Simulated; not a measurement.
Results at the PBE0-D4/def2-TZVP geometry: size of the dipole moment (B3LYP/def2-TZVPP) 1.31 D; HOMO–LUMO gap (ωB97M-V/def2-TZVPP) 10.69 eV; size of the dipole moment (ωB97M-V/def2-TZVPP) 1.29 D.

Each molecule was computed in one conformer, which needn't be the lowest.

(1) Which molecule gave them?
A. `BOCCO`
B. `CC(F)C=[Se]`
C. `BrB1C[SiH2]O1`
D. `C/C=C(\F)[SeH]`

Answers

(1) D. The others give `BrB1C[SiH2]O1`: 2.57, 11.63, 2.60; `BOCCO`: 1.59, 11.95, 1.60; `CC(F)C=[Se]`: 3.07, 8.04, 3.04.

B3LYP here is the variant with VWN-RPA as its local correlation; programs differ in this.

Wall time of a run on species here: PBE0-D4/def2-TZVP vibrational analysis, 2.5 min. It ran on 4 threads (processor not recorded). Development build of the program.
